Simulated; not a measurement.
`O[CH2][GaH][OH]` + NH₃ → `N[CH2][GaH][OH]` + H₂O  (substitution at a C–O bond)

Program: an electronic-structure code. Geometries: PBE0-D4/def2-TZVP. ΔE: electronic, gas phase. CBS: MP2 limit from def2 TZ/QZ plus the TZ coupled-cluster correction, frozen cores. This one scheme is used for every species. Functionals use def2-TZVPP. For Ga outer-core shells are correlated without core-valence functions, which leaves a few kJ/mol of doubt a bond. Scalar relativity is left out up to krypton. One conformer a species, not always the lowest.

```
          species  r2SCAN-D4 energy (Eh)
`O[CH2][GaH][OH]`            -2116.39887
              NH₃              -56.54866
`N[CH2][GaH][OH]`            -2096.52750
              H₂O              -76.42324
```

(1) Work out ΔE.

Largest T1 diagnostic among the species: 0.014.

Results:

(1) ΔE = (-2096.52750) + (-76.42324) − (-2116.39887) − (-56.54866) = -0.00321 Eh = -8.4 kJ/mol. CCSD(T)/CBS gives -14.5 kJ/mol.

In def2-TZVPP, CCSD(T) changes the Hartree–Fock value by −3.4 kJ/mol (the triples alone add −0.1 kJ/mol) and MP2 changes it by −7.0 kJ/mol.

Wall times of runs on species here (3 to 10 atoms): PBE0-D4/def2-TZVPP single point (4 runs), 0.2 to 2.5 s each; CCSD(T)/def2-TZVPP single point (4 runs), 0.3 s to 2 min each. They ran on 2 to 4 threads of AMD EPYC 7R13 or Arm Neoverse V2 (where recorded). Some hosts were shared with other jobs. The program was a development build.
